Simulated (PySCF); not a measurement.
C₅H₅In, charge -1, doublet, at the geometry of the source list (a state made from the parent by changing its charge; the spin is typed, not shown lowest) (all electrons, no relativity) (in this run its highest filled SCF level lies above zero, so its values depend strongly on the basis, on diffuse functions most of all). Base run: B3LYP/STO-3G in PySCF.

Geometry (Å):
```xyz
11

In     1.5018     0.1517    -1.5464
C      0.3699    -1.0409     0.4835
C     -0.6382    -0.9011    -0.4839
C     -0.9192     0.4690    -0.6232
C     -0.0839     1.1748     0.2572
C      0.7138     0.2412     0.9412
H      0.7270    -1.9745     0.8930
H     -1.1907    -1.7074    -0.9441
H     -1.7236     0.8911    -1.2075
H     -0.1352     2.2331     0.4667
H      1.3782     0.4631     1.7637
```
Charge -1, spin multiplicity 2.
Orbitals are unrestricted.
All else is at PySCF's defaults.

Each row names what was changed in the base input (with any setting that the change needs).

```json
[
 {"change": "base", "basis functions": "57", "E (Eh)": "-5875.77045", "HOMO (eV)": "8.63"},
 {"change": "basis = jorge-DZP-DKH; relativity = none", "basis functions": "148", "E (Eh)": "-5875.70053", "HOMO (eV)": "3.96"},
 {"change": "basis = x2c-SVPall; relativity = none", "basis functions": "131", "E (Eh)": "-5817.90503", "HOMO (eV)": "2.66"},
 {"change": "basis = jorge-DZP-DKH; relativity = spin-free X2C", "basis functions": "148", "E (Eh)": "-6069.59740", "HOMO (eV)": "4.12"},
 {"change": "basis = ANO-RCC-VDZP; relativity = none", "basis functions": "138", "E (Eh)": "-5784.40491", "HOMO (eV)": "2.61"},
 {"change": "basis = ANO-RCC-VDZP; relativity = spin-free X2C", "basis functions": "138", "E (Eh)": "-6074.62947", "HOMO (eV)": "2.90"},
 {"change": "basis = x2c-SVPall; relativity = spin-free X2C", "basis functions": "131", "E (Eh)": "-6073.92281", "HOMO (eV)": "3.13"},
 {"change": "basis = jorge-DZP-DKH; relativity = spin-free X2C; nucleus = Gaussian (with mol.nucmod = 'G')", "basis functions": "148", "E (Eh)": "-6069.47246", "HOMO (eV)": "4.12"},
 {"change": "basis = ANO-RCC-VDZP; relativity = spin-free X2C; nucleus = Gaussian (with mol.nucmod = 'G')", "basis functions": "138", "E (Eh)": "-6074.48323", "HOMO (eV)": "2.90"},
 {"change": "basis = x2c-SVPall; relativity = spin-free X2C; nucleus = Gaussian (with mol.nucmod = 'G')", "basis functions": "131", "E (Eh)": "-6073.81254", "HOMO (eV)": "3.13"}
]
```

Total energies compare only within one method and basis.

Open shells are given as the SCF converged; they aren't shown to be the lowest states, and a large step between rows can be another state.

Basis sets contracted for a relativistic Hamiltonian are a mismatch without it, so the rows without relativity aren't non-relativistic limits. No row has spin-orbit coupling; sets with core potentials leave out the core electrons.
